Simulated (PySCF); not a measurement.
Species: C₄H₈F₂S.
SMILES with atom numbers: `[CH3:1][C@H:2]([SH:3])[CH2:4][CH:5]([F:6])[F:7]` (hydrogens: H8, H9, H10 on C1; H11 on C2; H12 on S3; H13, H14 on C4; H15 on C5)

Cartesian coordinates in Å at the PBE0-D3(BJ)/def2-SVP level; atoms count from 1:
```xyz
15
C4H8F2S angstrom
C     -1.8762   -0.3134   -0.0188
C     -0.5084    0.3375    0.0861
S     -0.2965    1.6745   -1.1583
C      0.6177   -0.6705   -0.1084
C      1.9888   -0.1382    0.2255
F      2.0217    0.2609    1.5210
F      2.9057   -1.1223    0.0760
H     -2.0149   -0.7722   -1.0096
H     -2.6792    0.4242    0.1249
H     -1.9919   -1.0964    0.7487
H     -0.3829    0.7932    1.0808
H     -1.1375    2.5559   -0.5772
H      0.4432   -1.5394    0.5473
H      0.6308   -1.0441   -1.1461
H      2.2889    0.7200   -0.3990
```

Linear response at wB97X-D/def2-SVPD (PySCF, frozen core in the response, non-relativistic).

Static isotropic polarisability: 72.17 au (10.69 Å³), principal values 63.5, 74.1, 78.9 au.

(1) What is the polarisability at 1064 nm and at the sodium D line?

(2) What is the isotropic C6 coefficient between two such molecules, C6 = (3/π)∫α(iω)² dω?

(3) Which effective excitation energy ω̄ makes London's formula C6 = (3/4)α²ω̄ exact here?

(4) What three-body coefficient follows from the one-pole estimate C9 = (3/4)·α·C6?

(5) What molar refraction at the D line follows from R = (4π/3)·N_A·α′, with α′ the polarisability volume?

(6) What n − 1 at the D line would an ideal gas of it have at 273.15 K and 1 atm (2.6868 × 10¹⁹ cm⁻³), by n − 1 = 2π·N·α′?

## Answers

(1) 72.68 au at 1064 nm (+0.7 %), 73.88 au at 589.3 nm (+2.4 %). The rise at 589.3 nm is 3.35 times that at 1064 nm; a pure ω² law gives 3.26. The lowest singlet lies at 222 nm, shorter than both wavelengths.

(2) 2313 au (Eh·bohr⁶) by a ten-point quadrature over imaginary frequencies, which is 1380 eV·Å⁶ or 133 J·nm⁶/mol.

(3) ω̄ = 4·C6/(3α²) = 0.592 Eh = 16.1 eV. A one-pole form α(ω) = α/(1 − ω²/ω̄²) fitted to the 1064 nm value gives 13.9 eV.

(4) 125000 au. This is an estimate from the two numbers above, not a computed integral.

(5) α′ = 10.95 Å³ gives R = 27.62 cm³/mol, for isolated, non-vibrating species.

(6) 18.48 × 10⁻⁴, a formal value whether or not that pressure can be reached.

One conformer stands for the species.

wB97X-D is run here without its empirical dispersion term; that term would change no orbital, density or response property at a fixed geometry.

Run time: the TDDFT wB97X-D/def2-SVPD run behind this (15 atoms in its input) needed 60 s on one thread (processor not recorded).
